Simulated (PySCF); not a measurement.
- geometry from GFN2-xTB
- σ from GIAO-PBE0/pcSseg-1
- code: PySCF 2.14.0 with density-fitted response routines
- one averaged value for each set of equivalent atoms, one conformer, relativity neglected, isolated molecule

δ = σ(ref) − σ, references computed at the same level: TMS for ¹H, ¹³C. Shifts are as computed. Against solution values, carbons near 30 ppm lie about +3 ppm off and those near 130 ppm about +5 ppm. Of 1309 compounds with measured shifts, 239 miss one by over three times the rms of a fit or turn the order of signals round; such compounds aren't used in these exercises.

(1) Order these molecules by the shift of their most deshielded carbon, lowest δ first.
A. F/C([SiH3])=C\C[SiH2]Cl
B. C#C[C@@H]([SiH3])[C@H](C)[SiH3]
C. CO[SiH2][SiH2]F
D. C[C@]12C[C@H](C1)[SiH2][SiH2]2

(2) Order these molecules by the shift of their most shielded carbon-bound hydrogen, lowest δ first.
A. F/C([SiH3])=C\C[SiH2]Cl
B. CO[SiH2][SiH2]F
C. C[C@]12C[C@H](C1)[SiH2][SiH2]2

(3) How many ¹³C and ¹H signals does each give (equivalence by symmetry and fast rotation, but not about amide C–N or C=N bonds)? `C#C[C@@H]([SiH3])[C@H](C)[SiH3]`, `F/C([SiH3])=C\C[SiH2]Cl`, `CO[SiH2][SiH2]F`, `C[C@]12C[C@H](C1)[SiH2][SiH2]2`

## Answers

(1) D (40.2 ppm, sp3 CH2 in a ring), C (56.1 ppm, methyl carbon bonded to O), B (91.8 ppm, alkyne carbon), A (169.0 ppm, fully substituted alkene carbon).

(2) C (1.31 ppm, hydrogen on an sp3 CH2 in a ring), A (2.12 ppm, hydrogen on an allylic sp3 CH2 bonded to Si), B (3.62 ppm, hydrogen on a methyl carbon bonded to O).

(3) C#C[C@@H]([SiH3])[C@H](C)[SiH3]: 5 C, 6 H; F/C([SiH3])=C\C[SiH2]Cl: 3 C, 4 H; CO[SiH2][SiH2]F: 1 C, 3 H; C[C@]12C[C@H](C1)[SiH2][SiH2]2: 4 C, 6 H.

Timing: 4 timed runs behind this (PBE0/pcSseg-1 NMR shielding; inputs of 12 to 19 atoms) took 10 to 73 s of wall time each, on one thread of Arm Neoverse N1 or Arm Neoverse V2. The hosts were shared with other jobs, which can slow a run.
